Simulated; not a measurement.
Two isomers of C2H5BOSe: A = `CBOC=[Se]`, B = `C=CB(O)[SeH]`.

Isolated molecules relaxed with PBE0-D4/def2-TZVP; ΔE leaves out vibrations. CCSD(T)/CBS is the MP2 limit (def2-TZVPP, def2-QZVPP) plus CCSD(T) − MP2 in def2-TZVPP, frozen cores. Functionals use def2-TZVPP. B3LYP here is the variant with VWN-RPA as its local correlation; programs differ in this. For Se outer-core shells are correlated without core-valence functions, which leaves a few kJ/mol of doubt a bond. Scalar relativity is left out up to krypton. Each species was taken in one conformer, which may not be the lowest.

Question: Which is lower in electronic energy at CCSD(T)/CBS, and by how much? (An estimate is asked.)

Answer: the program gave: B, by 130.0 kJ/mol.

Question: Give E(B) − E(A) in kJ/mol with PBE0-D4, ωB97M-V, r2SCAN-D4, B3LYP, CCSD/def2-TZVPP, HF/def2-TZVPP, PBE-D4. (Estimate.)

Answer: The calculation gave: PBE0-D4 -126.2, ωB97M-V -128.5, r2SCAN-D4 -120.9, B3LYP -118.5, CCSD/def2-TZVPP -135.7, HF/def2-TZVPP -134.4, PBE-D4 -117.0. None reverses the order clearly.

Largest T1 diagnostic: 0.017.

From PBE to PBE0 (25 % exact exchange), in def2-TZVPP and without D4, E(B) − E(A) moves by −9.4 kJ/mol. In def2-TZVPP, CCSD(T) changes the Hartree–Fock value by +3.6 kJ/mol (the triples alone add +4.9 kJ/mol) and MP2 changes it by +3.8 kJ/mol.

Wall times of runs on species here (10 atoms): PBE-D4/def2-TZVPP single point (2 runs), 2.8 to 3 s each; r2SCAN-D4/def2-TZVPP single point (2 runs), 4.6 to 6.5 s each; MP2/def2-QZVPP single point (2 runs), 29 to 31 s each; CCSD(T)/def2-TZVPP single point (2 runs), 2.2 to 4 min each. They ran on 4 threads of Arm Neoverse V1 or Intel Xeon Platinum 8175M. The hosts were shared, and the program was a development build.
